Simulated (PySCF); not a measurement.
**First hyperpolarisability: 2-ethyl-1-pentene, C7H14**

Molfile (atoms numbered from 1):
```
C7H14
     RDKit          3D

 21 20  0  0  0  0  0  0  0  0999 V2000
   -0.8276    2.2102   -0.1285 C   0  0  0  0  0  0  0  0  0  0  0  0
   -0.5850    0.8946   -0.0872 C   0  0  0  0  0  0  0  0  0  0  0  0
   -1.5654   -0.0997   -0.6555 C   0  0  0  0  0  0  0  0  0  0  0  0
   -2.0354   -1.1544    0.3406 C   0  0  0  0  0  0  0  0  0  0  0  0
    0.6786    0.3534    0.5278 C   0  0  0  0  0  0  0  0  0  0  0  0
    1.5280   -0.5001   -0.4126 C   0  0  0  0  0  0  0  0  0  0  0  0
    2.8139   -0.9871    0.2346 C   0  0  0  0  0  0  0  0  0  0  0  0
   -1.7476    2.6088   -0.5666 H   0  0  0  0  0  0  0  0  0  0  0  0
   -0.1136    2.9345    0.2749 H   0  0  0  0  0  0  0  0  0  0  0  0
   -2.4338    0.4483   -1.0537 H   0  0  0  0  0  0  0  0  0  0  0  0
   -1.1034   -0.6057   -1.5230 H   0  0  0  0  0  0  0  0  0  0  0  0
   -1.2040   -1.7785    0.7037 H   0  0  0  0  0  0  0  0  0  0  0  0
   -2.5072   -0.6857    1.2185 H   0  0  0  0  0  0  0  0  0  0  0  0
   -2.7736   -1.8288   -0.1192 H   0  0  0  0  0  0  0  0  0  0  0  0
    1.2842    1.1956    0.9012 H   0  0  0  0  0  0  0  0  0  0  0  0
    0.4226   -0.2523    1.4175 H   0  0  0  0  0  0  0  0  0  0  0  0
    1.7612    0.0899   -1.3161 H   0  0  0  0  0  0  0  0  0  0  0  0
    0.9422   -1.3678   -0.7617 H   0  0  0  0  0  0  0  0  0  0  0  0
    3.4466   -0.1425    0.5522 H   0  0  0  0  0  0  0  0  0  0  0  0
    2.6050   -1.5943    1.1304 H   0  0  0  0  0  0  0  0  0  0  0  0
    3.4074   -1.6057   -0.4556 H   0  0  0  0  0  0  0  0  0  0  0  0
  1  2  2  0
  2  3  1  0
  3  4  1  0
  2  5  1  0
  5  6  1  0
  6  7  1  0
  1  8  1  0
  1  9  1  0
  3 10  1  0
  3 11  1  0
  4 12  1  0
  4 13  1  0
  4 14  1  0
  5 15  1  0
  5 16  1  0
  6 17  1  0
  6 18  1  0
  7 19  1  0
  7 20  1  0
  7 21  1  0
M  END
```

The calculation used PySCF 2.14.0, quadratic response CAM-B3LYP/aug-cc-pVDZ first hyperpolarisability, Taylor convention, gas phase. Geometry: PBE0-D3(BJ)/def2-SVP.

(1) What is the first hyperpolarisability, and how does it disperse?

(2) Which lowest excitations, dipole and polarisabilities go with it?

## Answers

(1) In au, Taylor convention; the vector part is βᵢ = ⅓ Σⱼ (βᵢⱼⱼ + βⱼᵢⱼ + βⱼⱼᵢ); β∥ is 3/5 of the vector part along the dipole, the dipole points from − to +:
```csv
process,λ (nm),β vector norm,β∥,β HRS,depolarisation ratio
"static β(0;0,0)",∞,99.3,58.9,36.4,8.82
"second harmonic β(−2ω;ω,ω)",1907,105.8,62.8,38.8,8.53
"Pockels β(−ω;ω,0)",1907,101.4,60.1,–,–
"second harmonic β(−2ω;ω,ω)",1064,122.7,73.0,45.3,7.87
"Pockels β(−ω;ω,0)",1064,106.3,63.1,–,–
```

(2) S1 6.29 eV (f = 0.026); S2 6.59 eV (f = 0.206); S3 6.87 eV (f = 0.008); dipole 0.61 D; isotropic α 89.7 au static, 90.0 au at 1907 nm, 90.5 au at 1064 nm, 90.7 au at 953.5 nm, 93.0 au at 532 nm.

Time and hardware: the PySCF run behind this (21 atoms in its input) took 76 s (wall time) on one thread of Intel Xeon Platinum 8488C, with a peak memory of 1.2 GiB. The host was shared with other jobs, which can slow a run.
